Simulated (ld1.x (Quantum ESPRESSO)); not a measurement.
**Ce: RRKJ pseudisation with LDA (PZ), scalar-relativistic reference atom.**

Input for ld1.x (Quantum ESPRESSO) 7.5:

```
&input
   title='Ce', zed=58., rel=1, dft='PZ', iswitch=3,
   config='[Xe] 4f1 5d1 6s1.5 6p0.5',
   nld=4, rlderiv=2.55, eminld=-5.0, emaxld=5.0, deld=0.02
 /
 &inputp
   pseudotype=2, tm=.false., lloc=2,
   nlcc=.true., new_core_ps=.true., rcore=1.10,
   file_pseudopw='Ce.UPF', file_wfcaegen='ae.wfc', file_wfcncgen='nc.wfc', file_beta='beta', file_chi='chi'
 /
4
5S  1  0   2.00   0.00  2.35  2.35  0.0
5P  2  1   6.00   0.00  2.05  2.05  0.0
4F  4  3   1.00   0.00  1.35  1.35  0.0
5D  3  2   1.00   0.00  2.25  2.25  0.0
 &test
   configts(1)='4f1 5s2 5p6 5d1 6s1.5 6p0.5'
 /
```

Command:

```bash
ld1.x < Ce.in > Ce.out
```

Resulting log (shortened: banner, matrices, multipoles, cross overlaps and the repeated all-electron block are left out):

```
[... start of the log left out ...]

      Generating local pot.: lloc=2, matching radius rcloc =   2.2500

      Computing core charge for nlcc:

       r > 1.11 : true rho core
      Core charge pseudized with two Bessel functions
      Integrated core pseudo-charge :  22.96

      Wfc   5S  rcut= 2.374  Estimated cut-off energy=       23.94 Ry
      This function has    0 nodes for 0 < r <    2.374

      Wfc   5P  rcut= 2.043  Estimated cut-off energy=       42.94 Ry
      This function has    0 nodes for 0 < r <    2.043

      Wfc   4F  rcut= 1.336  Estimated cut-off energy=      165.71 Ry
      This function has    0 nodes for 0 < r <    1.336

       Warning: n=2, l=0 expected 1 nodes, found 2
       Setting wfc to zero for this iteration
       (This warning will only be printed once per wavefunction)

     ------------------- End of pseudopotential generation -------------------

     Computing logarithmic derivative in   2.54295
     Message from routine compute phi:
     negative determinant

      ld=  -0.194256 f2ae  0.071021 faenor  0.597228

 %%%%%%%%%%%%%%%%%%%%%%%%%%%%%%%%%%%%%%%%%%%%%%%%%%%%%%%%%%%%%%%%%%%%%%%%%%%%%%
     Error in routine run_pseudo (1):
     Errors in PS-KS equation
 %%%%%%%%%%%%%%%%%%%%%%%%%%%%%%%%%%%%%%%%%%%%%%%%%%%%%%%%%%%%%%%%%%%%%%%%%%%%%%

     stopping ...
```

The run stopped because the pseudo-atom solver did not find the valence states with the expected number of nodes, which is the usual sign of a ghost state.

The run took about 0.49 s on one core of a shared server CPU.
